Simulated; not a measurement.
The numbers below are computed, except where a source is named.
All-electron atom: Ni in [Ar] 3d8 4s2. Level of theory: scalar-relativistic Kohn-Sham, XLYP, spin-polarised, spherical densities, finite nucleus; open shells are filled with parallel spins first; Fermi nuclear charge, rms radius 3.7757 fm (a radial shooting solver on a logarithmic mesh with Libxc functionals).

Unscreened Slater integrals over Kohn-Sham orbitals (eV). They are taken over the spin-up orbitals.

\begin{tabular}{lr}
integral & value \\ \hline
F0(4s,4s) & 8.8727 \\
F0(4s,3d) & 11.422 \\
G2(4s,3d) & 1.3071 \\
F0(4s,3p) & 11.676 \\
G1(4s,3p) & 0.58332 \\
F0(3d,3d) & 25.777 \\
F2(3d,3d) & 11.637 \\
F4(3d,3d) & 7.1882 \\
F0(3d,3p) & 28.355 \\
F2(3d,3p) & 13.172 \\
G1(3d,3p) & 16.285 \\
G3(3d,3p) & 9.8268 \\
F0(3p,3p) & 31.676 \\
F2(3p,3p) & 15.795 \\
\end{tabular}

Derived for the open shells (J is the average intra-shell exchange parameter used in DFT+U). 3d: Racah B = F2/49 - 5 F4/441 = 0.1560 eV, C = 35 F4/441 = 0.5705 eV, C/B = 3.66, F4/F2 = 0.618, J = (F2 + F4)/14 = 1.345 eV.

The calculation behind this needed 0.3 s on one thread (processor not recorded).
